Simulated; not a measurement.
The atomisation energy (no zero-point term) down a group: B to In

Gas-phase molecules, one atom swapped for its congeners: C3H9B `BC(C)C`; C3H9Ga `C[CH](C)[GaH2]`; C3H9In `C[CH](C)[InH2]`. The Al member is missing. All are singlets with charge 0.

Shapes, held fixed at every level: PBE0-D4/def2-TZVP. Programs: an electronic-structure code. Values in eV.

Q: How should the atomisation energy change along the series?

A: At CCSD(T)/def2-TZVPP the atomisation energy falls at every step, from 49.90 to 45.08 eV. Every level shows the same order. For atoms past krypton def2 sets carry core potentials with scalar relativity. Relativity is left out for Ga. Outer-core shells of Ga, In are correlated, in sets that cover them unevenly. Spin-orbit coupling, which grows down the group, is left out (summed over each molecule's free atoms 0.01, 0.08, 0.19 eV). Coupled cluster in double- or triple-zeta sets underbinds by a few per cent against its basis-set limit.

| level | C3H9B | C3H9Ga | C3H9In |
| --- | --- | --- | --- |
| HF/def2-SVP | 40.12 | 36.20 | 34.90 |
| r2SCAN-D4/def2-TZVPP | 51.13 | 47.15 | 45.95 |
| B3LYP-D4/def2-TZVPP | 51.13 | 46.98 | 45.81 |
| BHLYP-D4/def2-TZVPP | 50.25 | 46.18 | 45.01 |
| wB97X-V/def2-TZVPP | 51.04 | 47.17 | 46.06 |
| MP2/def2-SVP | 49.26 | 45.31 | 44.02 |
| CCSD(T)/def2-TZVPP | 49.90 | 46.28 | 45.08 |

Time and hardware: 18 timed runs behind this (inputs of 13 atoms) took 3.1 s to 6.8 min of wall time each (median 9.3 s), on 2 to 4 threads of Arm Neoverse V2 (where recorded), plus one NVIDIA H100 GPU for one of the runs. Some hosts and some GPUs were shared, so the times are rough. The program was a development build.
